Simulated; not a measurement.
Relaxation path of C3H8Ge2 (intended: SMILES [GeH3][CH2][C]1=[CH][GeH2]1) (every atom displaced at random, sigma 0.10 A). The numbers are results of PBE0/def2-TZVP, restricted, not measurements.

SMILES: [GeH3][CH2][C]1=[CH][GeH2]1
```xyz
13

Ge     1.6898    -0.8733     0.6914
C      0.9415     0.1216    -0.8412
C     -0.5613     0.3192    -0.4511
C     -1.2375     1.5262    -0.0695
Ge    -2.0363    -0.0416    -0.0451
H      1.0717    -2.1704     0.9608
H      1.8045     0.1749     2.0552
H      3.3762    -1.2853     0.2311
H      1.4575     1.2197    -0.9412
H      0.7899    -0.2486    -1.8966
H     -1.8936     2.4896     0.0468
H     -3.1312    -0.5399    -1.2120
H     -2.2712    -0.6922     1.4714
```
Charge 0, spin multiplicity 1.

Energy above the end point at the optimiser's evaluations (trial steps that it rejected included):

(evaluation, kcal/mol): (1, 115.04); (2, 30.42); (3, 5.57); (4, 1.07); (5, 0.32); (6, 0.16); (7, 0.04); (8, 0.02); (9, 0.01); (10, 0.00); (11, 0.00); (12, 0.00); (13, 0.00); (14, 0.00); (15, 0.00); (16, 0.00)

Distances along the way (Å):

```tsv
evaluation	C3–Ge5	Ge1–H8	Ge1–H7
1	1.57	1.80	1.72
4	1.90	1.53	1.54
7	1.92	1.54	1.54
10	1.92	1.54	1.54
13	1.92	1.54	1.54
16	1.92	1.54	1.54
```

Outcome: the intended bonds are there; minimum (C1). The multiplicity was held at 1; other spin states were not compared, and one may lie lower. Another start of this set ends 6.70 kcal/mol lower at this level ([CH3][GeH2][C]1=[CH][GeH2]1; C1).
